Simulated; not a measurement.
cis-[Ni(H2O)2(en)2]2+ (C4H20N4NiO2²⁺), relaxed as a triplet with UKS PBE-D4/def2-SVP, starting from the GFN2-xTB (ALPB water) geometry. Force threshold 0.03 eV/Å.

At PBE-D4/def2-SVP a singlet of charge 2 lies 0.46 eV below the triplet, each at its own geometry.

Start:

```xyz
31

Ni    0.1308   -0.0772   -0.5105
O     0.8312   -1.7567   -1.6879
H     1.4915   -1.6665   -2.3820
H     0.2588   -2.4864   -1.9438
O     0.1885    1.1538   -2.2943
H    -0.0650    0.8237   -3.1619
H     0.8601    1.8271   -2.4398
N     0.2477   -1.3367    1.2268
C     1.6692   -1.4954    1.5610
C     2.3422   -0.1284    1.4730
N     2.1457    0.3923    0.1122
H    -0.2395   -0.9193    2.0184
H    -0.1678   -2.2518    1.0689
H     1.8087   -1.9177    2.5618
H     2.1233   -2.1719    0.8347
H     1.8823    0.5581    2.1856
H     3.4040   -0.2211    1.7240
H     2.7519   -0.1295   -0.5208
H     2.4390    1.3660    0.0740
N    -1.9681   -0.4963   -0.8064
C    -2.7445    0.3659    0.0963
C    -2.0971    1.7479    0.1066
N    -0.7005    1.6039    0.5391
H    -2.1675   -0.2163   -1.7667
H    -2.2750   -1.4614   -0.7053
H    -3.7900    0.4484   -0.2183
H    -2.7240   -0.0612    1.1005
H    -2.1066    2.1618   -0.9035
H    -2.6597    2.4214    0.7616
H    -0.6740    1.4571    1.5472
H    -0.1955    2.4664    0.3493
```

Problem. Estimate the energy that the relaxation releases and the steps that it takes.

Solution. 21.3 kJ/mol, in 8 steps; 31 s on 2 threads of AMD EPYC 7R13 on a shared host and a share (18 GiB) of an NVIDIA H100 80GB HBM3. The force fell under the threshold at step 6, but the optimiser went on. No frequencies were taken in this run, so the end may be a saddle point.

Problem. Does the start keep its bonding and symmetry?

Solution. By distances, no bond broke or formed. The bond that changes most is Ni1–N20, from 2.16 to 2.11 Å (atoms count from 1). Point group C2 at the start, C2 at the end, both within 0.05 Å.

Problem. Predict the relaxed structure.

Solution. 
```xyz
31

Ni    0.100   -0.059   -0.389
O     0.807   -1.702   -1.664
H     1.437   -1.619   -2.408
H     0.514   -2.633   -1.694
O     0.189    1.110   -2.247
H     0.000    0.769   -3.143
H     0.521    2.017   -2.395
N     0.239   -1.330    1.290
C     1.689   -1.523    1.568
C     2.403   -0.188    1.414
N     2.123    0.353    0.057
H    -0.217   -0.931    2.127
H    -0.214   -2.248    1.171
H     1.870   -1.951    2.576
H     2.079   -2.250    0.827
H     2.026    0.542    2.162
H     3.490   -0.305    1.606
H     2.714   -0.144   -0.628
H     2.431    1.335    0.003
N    -1.919   -0.472   -0.854
C    -2.765    0.403    0.002
C    -2.115    1.775    0.097
N    -0.722    1.615    0.600
H    -2.079   -0.226   -1.843
H    -2.235   -1.450   -0.773
H    -3.803    0.492   -0.382
H    -2.838   -0.063    1.007
H    -2.058    2.239   -0.909
H    -2.718    2.451    0.738
H    -0.744    1.497    1.625
H    -0.203    2.495    0.458
```
Bond lengths: 4 × C–N 1.49 Å; 4 × N–Ni 2.11 Å; 2 × C–C 1.52 Å; 2 × Ni–O 2.20 Å; 8 × C–H 1.11 Å; 8 × H–N 1.03 Å; 4 × H–O 0.98 Å.
